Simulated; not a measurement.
`C[C](=O)[AlH][GaH2]`, charge 0, multiplicity 1.

Problem. Give a relaxed structure at PBE0-D4/def2-TZVP. (Best estimate.)

Solution. Computed: 
Z-matrix (Å, degrees):
```
C
C 1 1.487
H 1 1.095 2 108.9
H 1 1.095 2 108.9 3 -114.7
H 1 1.092 2 112.4 3 122.6
O 2 1.241 1 118.5 3 -122.7
Al 2 2.074 1 137.8 3 57.3
Ga 6 2.190 2 110.5 1 179.9
H 7 1.599 2 121.6 1 0.1
H 8 1.576 6 102.7 2 -117.8
H 8 1.576 6 102.8 2 117.9
```
Point group Cs.
This is one stationary point; other conformers may exist.

Wall times of runs on this molecule (11 atoms): PBE0-D4/def2-TZVP relaxation, 48 s; PBE0-D4/def2-TZVP vibrational analysis, 3.3 min. They ran on 4 threads of Arm Neoverse V2. The hosts were shared, and the program was a development build.
